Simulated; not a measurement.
Consider the ligand exchange at a B–C bond: `CB/C=C/[SiH3]` + `O=C(O)O` → `CBOC(=O)O` + `C=C[SiH3]`.

Program: an electronic-structure code. Geometries: PBE0-D4/def2-TZVP. ΔE: electronic, gas phase. CCSD(T)/CBS adds triple-zeta CCSD(T) − MP2 to the extrapolated MP2 energy (def2 sets, frozen cores). DFT in def2-TZVPP. B3LYP here is the variant with VWN-RPA as its local correlation; programs differ in this. One conformer a species, not always the lowest.

```json
{"level": "B3LYP-D4", "ΔE (kcal/mol)": "-23.2", "difference from CCSD(T)/CBS": "0.0"}
{"level": "ωB97M-V", "ΔE (kcal/mol)": "-23.5", "difference from CCSD(T)/CBS": "-0.3"}
{"level": "B2PLYP", "ΔE (kcal/mol)": "-23.8", "difference from CCSD(T)/CBS": "-0.6"}
{"level": "PBE", "ΔE (kcal/mol)": "-21.6", "difference from CCSD(T)/CBS": "1.6"}
{"level": "B3LYP", "ΔE (kcal/mol)": "-23.9", "difference from CCSD(T)/CBS": "-0.7"}
{"level": "SCS-MP2/def2-TZVPP", "ΔE (kcal/mol)": "-23.6", "difference from CCSD(T)/CBS": "-0.4"}
{"level": "CCSD(T)/def2-TZVPP", "ΔE (kcal/mol)": "-23.5", "difference from CCSD(T)/CBS": "-0.3"}
{"level": "HF/def2-QZVPP", "ΔE (kcal/mol)": "-25.9", "difference from CCSD(T)/CBS": "-2.7"}
{"level": "MP2/def2-QZVPP", "ΔE (kcal/mol)": "-22.8", "difference from CCSD(T)/CBS": "0.4"}
{"level": "HF/CBS(def2)", "ΔE (kcal/mol)": "-26.0", "difference from CCSD(T)/CBS": "-2.8"}
{"level": "CCSD(T)/CBS", "ΔE (kcal/mol)": "-23.2", "difference from CCSD(T)/CBS": "0"}
```

Largest T1 diagnostic among the species: 0.014.

In def2-TZVPP, CCSD(T) changes the Hartree–Fock value by +2.2 kcal/mol (the triples alone add +0.3 kcal/mol) and MP2 changes it by +2.9 kcal/mol.

CCSD(T)/CBS has its own doubt, a few kJ/mol and more with outer-core shells, so smaller differences from it don't rank the levels.

Wall-clock times of runs on species here (6 to 14 atoms): PBE0-D4/def2-TZVPP single point (4 runs), 1.4 to 6 s each on 2 to 4 threads; B97M-V/def2-TZVPP single point (2 runs), 4 to 4.8 s each on 2 threads; PBE0-D4/def2-TZVP relaxation (4 runs), 11 to 59 s each on 2 to 4 threads; CCSD(T)/def2-TZVPP single point (4 runs), 19 s to 4.6 min each on 2 to 4 threads. They ran on Arm Neoverse V1 or Arm Neoverse V2 (where recorded). Some hosts were shared, and the program was a development build.
